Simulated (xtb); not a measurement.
xtb input (GFN2-xTB):

```bash
xtb mol.xyz --gfn 2 --sp --chrg -1 --uhf 1
```
mol.xyz:
```
2

Ga    -0.00000000    -0.00000000    -0.05077840
H      0.00000000     0.00000000     1.57413054
```

From its output:

```
[ERROR] Program stopped due to fatal error
-3- Single point calculation terminated
-2- xtb_calculator_singlepoint: Electronic structure method terminated
-1- scf: Self consistent charge iterator did not converge
########################################################################
```

Convergence was not reached.
